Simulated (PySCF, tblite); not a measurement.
Isomers of C5H11NSi3, one GFN2-xTB conformer each. Single-point energies are computed at PBE0/pcSseg-1 (PySCF, gas phase, no added dispersion term), electronic only.

```tsv
SMILES	GFN2-xTB relative energy (kJ/mol)
C=CC[Si]1(C#N)[SiH2]C[SiH2]1	115.8
C#CC#C[Si@@H](C[SiH3])[SiH2]N	113.4
CC#C[Si@@]([SiH3])(C#N)C[SiH3]	94.9
N#CCC1=C[SiH2]C1([SiH3])[SiH3]	0.0
```

Conformers: `[CH2:1]=[CH:2][CH2:3][Si:4]1([C:5]#[N:6])[SiH2:7][CH2:8][SiH2:9]1` with C1–C2–C3–Si4 101°, C2–C3–Si4–C5 179°; `[CH:1]#[C:2][C:3]#[C:4][Si@@H:5]([CH2:6][SiH3:7])[SiH2:8][NH2:9]` with C4–Si5–C6–Si7 180°, C4–Si5–Si8–N9 159°, Si5–Si8–N9–H 50° and -172°; `[CH3:1][C:2]#[C:3][Si@@:4]([SiH3:5])([C:6]#[N:7])[CH2:8][SiH3:9]` with C3–Si4–C8–Si9 -170°; `[N:1]#[C:2][CH2:3][C:4]1=[CH:5][SiH2:6][C:7]1([SiH3:8])[SiH3:9]` with C2–C3–C4–C5 -89°.

What does PBE0/pcSseg-1 give for the same structures?

```csv
SMILES,PBE0/pcSseg-1 E (Eh),PBE0/pcSseg-1 (kJ/mol),GFN2-xTB (kJ/mol),point group
C=CC[Si]1(C#N)[SiH2]C[SiH2]1,-1119.62133,0.0,115.8,C1
CC#C[Si@@]([SiH3])(C#N)C[SiH3],-1119.59565,67.4,94.9,C1
N#CCC1=C[SiH2]C1([SiH3])[SiH3],-1119.58086,106.3,0.0,C1
C#CC#C[Si@@H](C[SiH3])[SiH2]N,-1119.55080,185.2,113.4,C1
```

GFN2-xTB puts N#CCC1=C[SiH2]C1([SiH3])[SiH3] lowest instead; measured from each level's own lowest isomer, the values differ by up to 115.8 kJ/mol (C=CC[Si]1(C#N)[SiH2]C[SiH2]1: 115.8 against 0.0). As drawn, the lowest has a four-membered ring, a C≡N group and a C=C bond outside aromatic rings, which the highest lacks; the highest has a C≡C bond and an N–H bond, which the lowest lacks.

Which frontier levels, dipoles and rotational constants go with these structures?

| SMILES | HOMO (eV, PBE0/pcSseg-1) | LUMO (eV) | dipole (D) | A, B, C (MHz) |
| --- | --- | --- | --- | --- |
| C=CC[Si]1(C#N)[SiH2]C[SiH2]1 | -7.48 | -1.44 | 4.06 | 942.4, 858.0, 635.8 |
| CC#C[Si@@]([SiH3])(C#N)C[SiH3] | -7.90 | -0.84 | 4.65 | 1074, 532.5, 502.5 |
| N#CCC1=C[SiH2]C1([SiH3])[SiH3] | -7.46 | -0.91 | 3.63 | 1241, 790.3, 720.7 |
| C#CC#C[Si@@H](C[SiH3])[SiH2]N | -7.22 | -1.16 | 1.24 | 1352, 437.1, 344.6 |

What happens when harmonic zero-point energies from GFN2-xTB frequencies are added?

```
                        SMILES  ZPE (kJ/mol)  electronic (kJ/mol)  with ZPE (kJ/mol)
  C=CC[Si]1(C#N)[SiH2]C[SiH2]1         359.5                  0.0                0.0
CC#C[Si@@]([SiH3])(C#N)C[SiH3]         340.8                 67.4               48.7
N#CCC1=C[SiH2]C1([SiH3])[SiH3]         335.8                106.3               82.5
 C#CC#C[Si@@H](C[SiH3])[SiH2]N         338.0                185.2              163.7
```

The zero-point energies span 23.7 kJ/mol. The order is unchanged.

Wall time of the runs with 20 atoms in the input: PBE0/pcSseg-1 NMR shielding in PySCF (4 runs), 60 to 93 s each. They ran on one thread of various Arm Neoverse processors. Each time covers all that its run computed. The hosts were shared with other jobs.
